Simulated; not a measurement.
The numbers below are computed, except where a source is named.
Effect of the nuclear size on neutral meitnerium, [Rn] 5f14 6d7 7s2. Code: a radial shooting solver on a logarithmic mesh with Libxc functionals. Model: Dirac Kohn-Sham, relativistic LDA (MacDonald-Vosko exchange, VWN5 correlation), spin-unpolarised, spherical densities, finite nucleus; open shells fill j = l - 1/2 first; Fermi nuclear charge, rms radius 6.02 fm. The rms radius is varied about that value; shifts are against it.

| rms radius (fm) | total energy shift (eV) | density at nucleus (e/bohr^3) | 1s1/2 shift (meV) | 2s1/2 shift (meV) | 6s1/2 shift (meV) | 6p1/2 shift (meV) | 7s1/2 shift (meV) | 6d5/2 shift (meV) | 7p1/2 (empty) shift (meV) |
|---|---|---|---|---|---|---|---|---|---|
| 5.1046 | -554 | 3.014e+07 | -199000 | -40800 | -185 | -17.5 | -17.0 | 7.74 | 1.51 |
| 5.5862 | -264 | 2.789e+07 | -94900 | -19400 | -88.4 | -8.38 | -8.10 | 3.69 | 0.719 |
| 6.0196 | 0 | 2.615e+07 | 0.000 | 0.000 | 0.000 | 0.000 | 0.000 | 0.000 | 0.000 |
| 6.3326 | 192 | 2.503e+07 | 69200 | 14200 | 64.3 | 6.14 | 5.89 | -2.69 | -0.522 |
| 6.8563 | 517 | 2.338e+07 | 186000 | 38100 | 173 | 16.6 | 15.8 | -7.24 | -1.40 |

Slopes of the eigenvalues against <r^2> in GHz/fm^2, as finite differences over the two radii next to the reference (eigenvalue slopes, not the field-shift constants of lines): 1s1/2 4460000, 2s1/2 913000, 6s1/2 4150, 6p1/2 395, 7s1/2 380, 6d5/2 -173, 7p1/2 (empty) -33.7.

Cost: 5 timed runs behind this needed 0.17 s of wall time each, on one thread (processor not recorded).
